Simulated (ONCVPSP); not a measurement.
**Building the ONCV potential for iron (Fe) (PBE, fully relativistic).**

ONCVPSP 4.0.1 input, shortened (lines: element, Z, core and valence counts, functional; n l f; lmax; l rc ep ncon nbas qcut; lloc lpopt rc5 dvloc0; l nproj debl; icmod fcfact rcfact), PBE, fully relativistic:

```
  Fe 26.00    3    4        4      upf
    1    0    2.00
    2    0    2.00
    2    1    6.00
    3    0    2.00
    3    1    6.00
    3    2    7.00
    4    0    1.00
    2
    0    1.10    0.00    4    8    8.20
    1    0.80    0.00    4    8    9.00
    2    1.45    0.00    3    8    8.90
    4    5    0.50    0.00
    0    3    3.40
    1    2    3.60
    2    1    2.30
    0    0.00    0.00
```

Open shells are filled in proportion to 2j + 1.

All-electron outer shells of the reference configuration (PBE, scalar-relativistic, ld1.x):

```tsv
shell	level (eV)	outermost node (bohr)	outermost maximum (bohr)
2p	-693.47	–	0.18
3s	-89.48	0.33	0.70
3p	-55.64	0.30	0.72
4s	-4.25	1.01	2.53
3d	-3.81	–	0.73
```

What the tests gave:

- Cutoffs needed: 94 Ha and 295 Ha (the cutoffs (Ha) at which the residual kinetic energy of the hardest occupied pseudo-wave falls to 1 and 0.1 mHa per electron)
- Ghost test: no bound ghost flagged; GHOST(+) flags only above 600 eV
- Configuration tests: 1 of 4 tests not solved or not reliable

Generation and tests took about 5.5 s on one core of a shared server CPU.
